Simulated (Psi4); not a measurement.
A dimer, BCl3 ··· F2 (SMILES ClB(Cl)Cl and FF), singlet; the first 4 atoms form monomer A.

```
6

Cl    -1.4146    -1.0219     0.0166
B      0.0000     0.0000    -0.0003
Cl    -0.1776     1.7362     0.0038
Cl     1.5922    -0.7143    -0.0201
F      4.4330    -4.1107    -0.0431
F      5.1851    -3.2509     0.7601
```

### Question
What interaction energy does SAPT0/jun-cc-pVDZ, frozen core run with Psi4 give, and which attractive term is the largest?

### Answer
Total -0.07 kcal/mol: electrostatics 0.00, exchange 0.01, induction 0.00, dispersion -0.07. The most attractive term is dispersion.
